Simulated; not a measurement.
Input:

Input:
```yaml
crystal:
  periodic: [false, false, false]
  atoms:
    - {symbol: Mn, position_ang: [-0.28852277, -0.33413064, -0.25922933]}
    - {symbol: O, position_ang: [0.71922246, 0.91278582, 0.65440685]}
    - {symbol: H, position_ang: [1.45928965, 1.05097957, 1.24547836]}
basis:
  gaussian:
    orbitals: def2-TZVPD
hamiltonian:
  xc: {name: BHLYP}
total_charge: -1
magnetization: {spin_polarized: true, initial_magnetization: 5}
```

Q: Predict the final energy.

A: -1226.84005 Eh (BHLYP/def2-TZVPD). The basis has 97 functions.

This state (charge -1, sextet) is run at the relaxed geometry of the species with charge 0 and multiplicity 7.
